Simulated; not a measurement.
The mendelevium ion Md32+, configuration [Kr] 4d10 4f14 5s2 5p4 5d1 6d2 (not the ground configuration).

All-electron calculation, Dirac Kohn-Sham, PBE, spin-unpolarised, spherical densities, finite nucleus; open shells are shared between the two j in proportion to 2j + 1; Fermi nuclear charge, rms radius 5.89 fm (estimated from 0.836 A^(1/3) + 0.57 fm). Program: a radial shooting solver on a logarithmic mesh with Libxc functionals.

Energy parts (eV):
| part | energy |
|---|---|
| total | -961169.38 |
| kinetic | 1249595.66 |
| electron-nucleus | -2477313.06 |
| Hartree | 280952.67 |
| exchange-correlation | -14404.65 |

Orbitals (lengths in bohr, moments of r in powers of bohr; r(max) is where P^2 peaks; r(90%) holds 90 % of the orbital's charge):
| orbital | occ. | eigenvalue (eV) | <r^2> | r(90%) | <r> | r(max) | small-component weight |
|---|---|---|---|---|---|---|---|
| 1s1/2 | 2 | -146789.2 | 0.0001990 | 0.0221 | 0.01181 | 0.006778 | 1.59e-01 |
| 2s1/2 | 2 | -29259.29 | 0.002881 | 0.0776 | 0.04865 | 0.04183 | 3.82e-02 |
| 2p1/2 | 2 | -28388.03 | 0.001933 | 0.0665 | 0.03876 | 0.02891 | 3.85e-02 |
| 2p3/2 | 4 | -22227.56 | 0.003087 | 0.0819 | 0.05029 | 0.03909 | 3.12e-02 |
| 3s1/2 | 2 | -8333.129 | 0.01870 | 0.188 | 0.1272 | 0.1187 | 1.33e-02 |
| 3p1/2 | 2 | -7924.760 | 0.01658 | 0.180 | 0.1187 | 0.1091 | 1.33e-02 |
| 3p3/2 | 4 | -6466.944 | 0.02256 | 0.209 | 0.1392 | 0.1290 | 1.11e-02 |
| 3d3/2 | 4 | -5825.855 | 0.01671 | 0.186 | 0.1193 | 0.09842 | 1.10e-02 |
| 3d5/2 | 6 | -5547.492 | 0.01826 | 0.193 | 0.1252 | 0.1035 | 1.05e-02 |
| 4s1/2 | 2 | -2931.278 | 0.08411 | 0.390 | 0.2727 | 0.2623 | 5.08e-03 |
| 4p1/2 | 2 | -2739.584 | 0.08259 | 0.390 | 0.2691 | 0.2571 | 4.99e-03 |
| 4p3/2 | 4 | -2334.797 | 0.1069 | 0.442 | 0.3068 | 0.2941 | 4.17e-03 |
| 4d3/2 | 4 | -2032.697 | 0.1029 | 0.441 | 0.2991 | 0.2800 | 3.96e-03 |
| 4d5/2 | 6 | -1960.275 | 0.1100 | 0.455 | 0.3096 | 0.2901 | 3.78e-03 |
| 4f5/2 | 6 | -1564.242 | 0.09639 | 0.441 | 0.2891 | 0.2401 | 3.45e-03 |
| 4f7/2 | 8 | -1543.509 | 0.09948 | 0.447 | 0.2939 | 0.2443 | 3.37e-03 |
| 5s1/2 | 2 | -1345.839 | 0.3059 | 0.731 | 0.5236 | 0.5175 | 2.05e-03 |
| 5p1/2 | 1.33333 | -1261.226 | 0.3165 | 0.746 | 0.5317 | 0.5238 | 1.97e-03 |
| 5p3/2 | 2.66667 | -1131.788 | 0.3876 | 0.823 | 0.5888 | 0.5846 | 1.72e-03 |
| 5d3/2 | 0.4 | -1000.877 | 0.4155 | 0.860 | 0.6076 | 0.5995 | 1.58e-03 |
| 5d5/2 | 0.6 | -977.7938 | 0.4359 | 0.880 | 0.6225 | 0.6156 | 1.53e-03 |
| 5f5/2 | 0 | -817.2790 | 0.4796 | 0.936 | 0.6499 | 0.6338 | 1.32e-03 |
| 5f7/2 | 0 | -811.0147 | 0.4886 | 0.945 | 0.6561 | 0.6406 | 1.30e-03 |
| 6s1/2 | 0 | -772.6034 | 0.8584 | 1.21 | 0.8789 | 0.9048 | 1.05e-03 |
| 6p1/2 | 0 | -731.9258 | 0.9021 | 1.24 | 0.8999 | 0.9274 | 1.01e-03 |
| 6p3/2 | 0 | -675.5794 | 1.056 | 1.34 | 0.9742 | 1.012 | 9.17e-04 |
| 6d3/2 | 0.8 | -611.4198 | 1.160 | 1.41 | 1.018 | 1.060 | 8.53e-04 |
| 6d5/2 | 1.2 | -600.9049 | 1.202 | 1.43 | 1.036 | 1.081 | 8.34e-04 |
| 7d3/2 | 0 | -414.6347 | 2.565 | 2.07 | 1.515 | 1.638 | 5.48e-04 |
| 7d5/2 | 0 | -408.7660 | 2.641 | 2.10 | 1.537 | 1.664 | 5.37e-04 |

The highest occupied level is 6d5/2 at -600.90 eV. The configuration is held as typed, so some empty levels lie below it. The electron density at the nucleus is 1.328e+07 e/bohr^3.

Timing: the run behind this took 0.25 s on one thread (processor not recorded).
